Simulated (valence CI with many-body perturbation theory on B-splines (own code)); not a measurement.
# Ladder of approximations for No⁵²⁺

Calculated by valence CI with perturbative core correlation (CI+MBPT): four valence electrons over a frozen Dirac-Fock core [Kr] 4d10, a basis of 8 s, 8 p, 9 d, 9 f, 6 g, 3 h, 2 i functions for each j, with the one-electron correlation potential Σ1, the two-electron term Σ2, the three-electron term Σ3, Breit, model QED; selected CI, second order for the rest, scaled by the run's own slope (own B-spline code, finite nucleus).

No measured spectrum was set against this ion. As an estimate, large intervals hold to a few tenths of a per cent, small ones and those within an open d or f shell to about a per cent. Core correlation moves these levels by up to 13000 cm⁻¹, and in measured spectra 5 to 20 % of such shifts remained as error; rates that hang on mixing are uncertain with them. Only levels of the ground parity were solved; by the run's estimate the other parity begins above the list, which can be wrong where configurations are misplaced.

Each rung adds one term. CI alone is the Dirac-Coulomb CI over the frozen core; QED comes last and gives the full result, which names the levels. Energies are above (4f5/2^4) J=4 on the same rung, in eV.

Levels are named by their leading jj configuration (3d3/2^4 stands for four electrons in 3d with j = 3/2), which in mixed levels can hold well under half, so a name can repeat and another be missing. Letters in brackets count levels of one name in rising energy.

```tsv
Level	CI alone
(4f5/2^4) J=2	6.472
(4f5/2^4) J=0	20.464
(4f5/2^3 4f7/2) J=5 [a]	21.962
(4f5/2^3 4f7/2) J=4 [a]	25.737
(4f5/2^3 4f7/2) J=1 [a]	27.017
(4f5/2^3 4f7/2) J=6 [a]	28.270
(4f5/2^3 4f7/2) J=7	29.598
(4f5/2^3 4f7/2) J=3 [a]	29.085
(4f5/2^3 4f7/2) J=8	30.512
(4f5/2^3 4f7/2) J=2 [a]	29.542
(4f5/2^3 4f7/2) J=3 [b]	30.375
(4f5/2^3 4f7/2) J=2 [b]	32.018
(4f5/2^3 4f7/2) J=5 [b]	34.949
(4f5/2^3 4f7/2) J=4 [b]	38.736
(4f5/2^3 4f7/2) J=1 [b]	41.186
(4f5/2^3 4f7/2) J=4 [c]	44.347
```

(1) What do these energies become with core correlation, Breit and QED?

(2) How does the ionisation energy move along the ladder, and which term matters most?

## Answers

(1) (4f5/2^4) J=2 6.417 (-0.0549); (4f5/2^4) J=0 20.275 (-0.1893); (4f5/2^3 4f7/2) J=5 [a] 21.801 (-0.1611); (4f5/2^3 4f7/2) J=4 [a] 25.544 (-0.1926); (4f5/2^3 4f7/2) J=1 [a] 27.064 (+0.0465); (4f5/2^3 4f7/2) J=6 [a] 27.542 (-0.7278); (4f5/2^3 4f7/2) J=7 28.553 (-1.0443); (4f5/2^3 4f7/2) J=3 [a] 28.840 (-0.2443); (4f5/2^3 4f7/2) J=8 29.218 (-1.2939); (4f5/2^3 4f7/2) J=2 [a] 29.286 (-0.2560); (4f5/2^3 4f7/2) J=3 [b] 30.129 (-0.2458); (4f5/2^3 4f7/2) J=2 [b] 31.632 (-0.3859); (4f5/2^3 4f7/2) J=5 [b] 34.116 (-0.8329); (4f5/2^3 4f7/2) J=4 [b] 37.958 (-0.7779); (4f5/2^3 4f7/2) J=1 [b] 40.873 (-0.3135); (4f5/2^3 4f7/2) J=4 [c] 43.516 (-0.8311).

(2) CI alone 2917.4, + Σ1 2921.4, + Σ2 2932.8, + Σ3 2932.9, + Breit 2931.3, + QED 2931.6 eV. The largest step is Σ2, 11.5 eV. NIST lists 2860 ± 150 eV (theoretical).

The calculation behind this needed 4.4 min (wall time) on one thread of Intel Xeon at 2.3 GHz. The host was shared with other jobs, which can slow a run.
